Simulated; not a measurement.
Results at the PBE0-D4/def2-TZVP geometry: HOMO energy (B3LYP/def2-TZVPP) -6.28 eV; size of the dipole moment (PBE/def2-TZVPP) 1.72 D; size of the dipole moment (B3LYP/def2-TZVPP) 1.85 D.

Each molecule was computed in one conformer, which needn't be the lowest.

Problem. Which molecule gave them?
A. `N/C=C(/F)S`
B. `CS[SiH2]S`
C. `C=CC(N)=O`
D. `N=C([SiH3])[TeH]`

Solution. D. The others give `N/C=C(/F)S`: -5.97, 2.54, 2.61; `CS[SiH2]S`: -6.83, 0.93, 0.88; `C=CC(N)=O`: -7.20, 3.54, 3.64.

B3LYP here is the variant with VWN-RPA as its local correlation; programs differ in this.

Wall times of runs on species here: PBE0-D4/def2-TZVP vibrational analysis (3 runs), 1.8 to 3.3 min each. They ran on 2 to 4 threads of AMD EPYC 7B13 or Arm Neoverse V1. Shared hosts; development build.
